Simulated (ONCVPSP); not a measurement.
PBE ONCV dataset for rubidium (Rb), fully relativistic all-electron reference.

- Element: Rb (Z = 37)
- Generator: ONCVPSP 4.0.1
- Type: optimised norm-conserving Vanderbilt (ONCV)
- Functional: PBE
- Relativity: fully relativistic
- Frozen core: [Kr]
- Valence charge: 1
- Reference configuration: 4d0.5 5s0.5
- Partial waves: 5s: rc 3.95 bohr, ncon 5, nbas 8, qcut 1.4 1/bohr, 1 projector; p scattering state at 0.19 Ha: rc 4.35 bohr, ncon 3, nbas 7, qcut 1.9 1/bohr, 1 projector; 4d: rc 4.00 bohr, ncon 3, nbas 6, qcut 2.3 1/bohr, 2 projectors, debl 3.7 Ha
- Local potential: polynomial inside 3.10 bohr (lpopt 4, dvloc0 0 Ha)
- Core correction: Teter function, fcfact 4, rcfact 1.15

Open shells are filled in proportion to 2j + 1.

In the p channel the program set the typed energies aside and used 0.050 Ha (j = l + 1/2; the other j can differ).

All-electron outer shells of the reference configuration (PBE, scalar-relativistic, ld1.x):

| shell | level (eV) | outermost node (bohr) | outermost maximum (bohr) |
| --- | --- | --- | --- |
| 4p | -16.72 | 0.64 | 1.42 |
| 5s | -2.64 | 1.78 | 4.22 |
| 4d | -0.39 | 0.70 | 6.70 |

Calculated quality:

```
Cutoffs needed             : 2.5 Ha and 6.7 Ha (the cutoffs (Ha) at which the residual kinetic energy of the hardest occupied pseudo-wave falls to 1 and 0.1 mHa per electron) The cutoffs count occupied waves only; projector 2 of the d channel, the hardest unoccupied one, needs 37 Ha at the loose tolerance.
Ghost test                 : no bound ghost flagged but for a GHOST(-) flag that falls on a real empty level of the atom; GHOST(+) flagged for d5/2 at 113.7 eV, d3/2 at 113.8 eV, d3/2 at 414.3 eV, d5/2 at 416.1 eV
Configuration tests        : 2 of 4 tests not solved or not reliable
rms error of d²Exc/dni dnj : 12.87 mHa without and 10.14 mHa with the model core
```

Generation and tests took about 7.8 s on one core of a shared server CPU.
